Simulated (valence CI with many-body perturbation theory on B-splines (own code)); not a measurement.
**E1 line list for Rf89+**

Computed by valence CI with perturbative core correlation (CI+MBPT): five valence electrons over a frozen Dirac-Fock core [Ne], a basis of 9 s, 9 p, 8 d, 6 f, 3 g, 1 h functions for each j, with the one-electron correlation potential Σ1, the two-electron term Σ2, the three-electron term Σ3, Breit, model QED; selected CI, second order for the rest (own B-spline code, finite nucleus).

No measured spectrum was set against this ion. As an estimate, large intervals hold to a few tenths of a per cent, small ones and those within an open d or f shell to about a per cent. Among the levels kept, up to 620 cm⁻¹ of a level comes from second order outside the variational space, and about a tenth of that is noise between levels of different J, which matters for small intervals.

Lines 1 to 50 of 225 in falling wavelength, among levels below 25843 × 10³ cm⁻¹, chosen from the strongest by gf and those to the six lowest levels. Wavelengths and rates use the calculated energies. Electric multipoles are in the length gauge, E1 and E2 with the static RPA response of the core. Weak lines are less certain than strong ones. Lines between different terms over intervals too small for the method are left out, as are lines whose strength nearly cancels. The highest levels of a list are the least certain.

Levels are named by their leading jj configuration (3d3/2^4 stands for four electrons in 3d with j = 3/2), which in mixed levels can hold well under half, so a name can repeat and another be missing. Letters in brackets count levels of one name in rising energy.

```csv
λ vac (nm),Upper,Lower,A (s⁻¹),S (a.u.) with core polarisation,S without
5.888,(3s 3p1/2^2 3p3/2 3d3/2) J=5/2 [a],(3s^2 3p1/2 3p3/2 3d3/2) J=3/2 [c],3.50e+09,2.12e-03,2.15e-03
5.357,(3s 3p1/2^2 3d3/2^2) J=5/2,(3s^2 3p1/2 3d3/2^2) J=3/2,1.36e+10,6.18e-03,6.25e-03
4.948,(3s 3p1/2^2 3p3/2 3d3/2) J=3/2 [b],(3s^2 3p1/2 3p3/2 3d3/2) J=3/2 [c],7.64e+09,1.83e-03,1.85e-03
4.766,(3s 3p1/2^2 3p3/2 3d3/2) J=7/2,(3s^2 3p1/2 3p3/2 3d3/2) J=5/2 [b],2.19e+10,9.37e-03,9.49e-03
4.497,(3s 3p1/2^2 3d3/2^2) J=1/2,(3s^2 3p1/2 3d3/2^2) J=1/2,4.93e+10,4.43e-03,4.48e-03
4.447,(3s 3p1/2^2 3p3/2 3d3/2) J=1/2 [b],(3s^2 3p1/2 3p3/2 3d3/2) J=1/2 [c],2.00e+10,1.73e-03,1.75e-03
4.256,(3s 3p1/2^2 3p3/2 3d5/2) J=9/2,(3s^2 3p1/2 3p3/2 3d5/2) J=9/2,3.02e+10,1.15e-02,1.16e-02
4.253,(3s 3p1/2^2 3p3/2 3d5/2) J=7/2 [a],(3s^2 3p1/2 3p3/2 3d5/2) J=7/2 [b],1.91e+10,5.81e-03,5.88e-03
4.214,(3s 3p1/2^2 3p3/2^2) J=5/2,(3s^2 3p1/2 3p3/2^2) J=5/2,2.50e+10,5.54e-03,5.61e-03
4.197,(3s 3p1/2^2 3p3/2 3d3/2) J=5/2 [b],(3s^2 3p1/2 3p3/2 3d3/2) J=3/2 [c],9.33e+09,2.04e-03,2.06e-03
4.160,(3s 3p1/2^2 3p3/2 3d5/2) J=7/2 [a],(3s^2 3p1/2 3p3/2 3d5/2) J=5/2 [b],3.04e+10,8.63e-03,8.73e-03
4.143,(3s^2 3p1/2 3p3/2 3d3/2) J=3/2 [a],(3s^2 3p1/2 3p3/2^2) J=1/2,5.16e+08,7.24e-05,7.31e-05
4.110,(3s 3p1/2^2 3d3/2^2) J=5/2,(3s 3p1/2^2 3p3/2 3d3/2) J=5/2 [b],2.77e+10,5.70e-03,5.76e-03
4.092,(3s 3p1/2^2 3p3/2 3d3/2) J=3/2 [a],(3s^2 3p1/2 3p3/2 3d3/2) J=3/2 [b],1.02e+10,1.38e-03,1.40e-03
4.061,(3s 3p1/2^2 3p3/2 3d3/2) J=3/2 [a],(3s^2 3p1/2 3p3/2 3d3/2) J=1/2 [b],1.44e+10,1.90e-03,1.92e-03
4.020,(3s 3p1/2^2 3p3/2 3d3/2) J=1/2 [a],(3s^2 3p1/2 3p3/2 3d3/2) J=3/2 [b],3.63e+10,2.33e-03,2.35e-03
4.012,(3s 3p1/2^2 3p3/2 3d5/2) J=9/2,(3s^2 3p1/2 3p3/2 3d5/2) J=7/2 [a],6.55e+10,2.09e-02,2.11e-02
4.001,(3s 3p1/2^2 3p3/2^2) J=5/2,(3s^2 3p1/2 3p3/2^2) J=3/2,4.64e+10,8.80e-03,8.90e-03
3.996,(3s 3p1/2^2 3p3/2 3d5/2) J=7/2 [b],(3s^2 3p1/2 3p3/2 3d5/2) J=7/2 [b],6.48e+09,1.63e-03,1.66e-03
3.993,(3s 3p1/2^2 3p3/2 3d5/2) J=5/2,(3s^2 3p1/2 3p3/2 3d5/2) J=5/2 [a],4.34e+10,8.18e-03,8.28e-03
3.977,(3s^2 3p1/2 3p3/2 3d3/2) J=1/2 [a],(3s^2 3p1/2 3p3/2^2) J=1/2,3.61e+10,2.24e-03,2.27e-03
3.970,(3s 3p1/2^2 3p3/2 3d3/2) J=5/2 [a],(3s^2 3p1/2 3p3/2 3d3/2) J=5/2 [a],4.26e+10,7.89e-03,7.98e-03
3.958,(3s 3p1/2^2 3p3/2 3d3/2) J=7/2,(3s^2 3p1/2 3p3/2 3d3/2) J=7/2,4.44e+10,1.09e-02,1.10e-02
3.940,(3s 3p1/2^2 3p3/2 3d3/2) J=3/2 [a],(3s^2 3p1/2 3p3/2 3d3/2) J=5/2 [a],3.50e+10,4.22e-03,4.28e-03
3.925,(3s 3p1/2^2 3p3/2 3d5/2) J=5/2,(3s^2 3p1/2 3p3/2 3d5/2) J=3/2 [a],6.17e+10,1.10e-02,1.12e-02
3.914,(3s 3p1/2^2 3p3/2 3d5/2) J=7/2 [b],(3s^2 3p1/2 3p3/2 3d5/2) J=5/2 [b],2.00e+10,4.72e-03,4.78e-03
3.901,(3s 3p1/2^2 3p3/2 3d5/2) J=3/2 [b],(3s^2 3p1/2 3p3/2 3d5/2) J=1/2,5.13e+10,6.02e-03,6.08e-03
3.896,(3s 3p1/2^2 3p3/2 3d5/2) J=1/2,(3s^2 3p1/2 3p3/2 3d5/2) J=3/2 [b],6.42e+10,3.75e-03,3.79e-03
3.889,(3s 3p1/2^2 3p3/2 3d3/2) J=1/2 [a],(3s^2 3p1/2 3p3/2 3d3/2) J=1/2 [a],5.71e+10,3.31e-03,3.35e-03
3.877,(3s^2 3p1/2 3p3/2 3d3/2) J=1/2 [b],(3s^2 3p1/2 3p3/2^2) J=1/2,6.61e+10,3.80e-03,3.84e-03
3.859,(3s 3p1/2^2 3p3/2 3d5/2) J=3/2 [b],(3s^2 3p1/2 3p3/2 3d5/2) J=3/2 [b],6.78e+10,7.69e-03,7.78e-03
3.848,(3s^2 3p1/2 3p3/2 3d3/2) J=3/2 [b],(3s^2 3p1/2 3p3/2^2) J=1/2,7.58e+09,8.52e-04,8.60e-04
3.832,(3s 3p1/2^2 3p3/2 3d3/2) J=5/2 [a],(3s^2 3p1/2 3p3/2 3d3/2) J=3/2 [a],3.94e+10,6.57e-03,6.65e-03
3.828,(3s^2 3p1/2 3d3/2 3d5/2) J=5/2 [a],(3s^2 3p1/2 3p3/2 3d5/2) J=7/2 [b],1.83e+10,3.03e-03,3.07e-03
3.825,(3s^2 3p1/2 3p3/2 3d3/2) J=3/2 [a],(3s^2 3p1/2 3p3/2^2) J=5/2,3.52e+10,3.89e-03,3.94e-03
3.804,(3s 3p1/2^2 3p3/2 3d3/2) J=3/2 [a],(3s^2 3p1/2 3p3/2 3d3/2) J=3/2 [a],3.09e+10,3.36e-03,3.39e-03
3.804,(3s^2 3p1/2 3d3/2 3d5/2) J=7/2 [a],(3s^2 3p1/2 3p3/2 3d5/2) J=7/2 [b],2.00e+10,4.34e-03,4.38e-03
3.790,(3s 3p1/2^2 3p3/2 3d3/2) J=5/2 [b],(3s^2 3p1/2 3p3/2 3d3/2) J=5/2 [b],3.85e+10,6.20e-03,6.27e-03
3.779,(3s 3p1/2^2 3p3/2 3d5/2) J=3/2 [a],(3s^2 3p1/2 3p3/2 3d5/2) J=5/2 [a],7.90e+10,8.42e-03,8.52e-03
3.778,(3s 3p1/2^2 3d3/2^2) J=3/2,(3s^2 3p1/2 3d3/2^2) J=5/2,1.14e+11,1.21e-02,1.22e-02
3.756,(3s 3p1/2^2 3p3/2 3d3/2) J=7/2,(3s^2 3p1/2 3p3/2 3d3/2) J=5/2 [a],1.37e+10,2.86e-03,2.89e-03
3.755,(3s 3p1/2^2 3p3/2 3d5/2) J=7/2 [a],(3s^2 3p1/2 3p3/2 3d5/2) J=9/2,2.16e+10,4.51e-03,4.56e-03
3.752,(3s^2 3p1/2 3d3/2 3d5/2) J=5/2 [a],(3s^2 3p1/2 3p3/2 3d5/2) J=5/2 [b],2.83e+10,4.43e-03,4.48e-03
3.729,(3s^2 3p1/2 3d3/2 3d5/2) J=7/2 [a],(3s^2 3p1/2 3p3/2 3d5/2) J=5/2 [b],1.40e+10,2.88e-03,2.91e-03
3.722,(3s^2 3p1/2 3d3/2 3d5/2) J=1/2,(3s^2 3p1/2 3p3/2 3d5/2) J=3/2 [b],3.26e+10,1.66e-03,1.68e-03
3.718,(3s 3p1/2^2 3p3/2 3d5/2) J=3/2 [a],(3s^2 3p1/2 3p3/2 3d5/2) J=3/2 [a],2.23e+10,2.26e-03,2.29e-03
3.697,(3s^2 3p1/2 3p3/2 3d3/2) J=5/2 [a],(3s^2 3p1/2 3p3/2^2) J=5/2,2.33e+10,3.49e-03,3.53e-03
3.674,(3s^2 3p1/2 3d3/2^2) J=5/2,(3s^2 3p1/2 3p3/2 3d3/2) J=7/2,8.44e+10,1.24e-02,1.25e-02
3.668,(3s^2 3p1/2 3d3/2 3d5/2) J=5/2 [b],(3s^2 3p1/2 3p3/2 3d5/2) J=7/2 [b],8.67e+10,1.27e-02,1.28e-02
3.648,(3s^2 3p1/2 3p3/2 3d3/2) J=3/2 [a],(3s^2 3p1/2 3p3/2^2) J=3/2,4.07e+10,3.90e-03,3.94e-03
```

The run behind this took 2.8 min of wall time on one thread of AMD EPYC 9R14 (Zen 4). The host was shared with other jobs, which can slow a run.
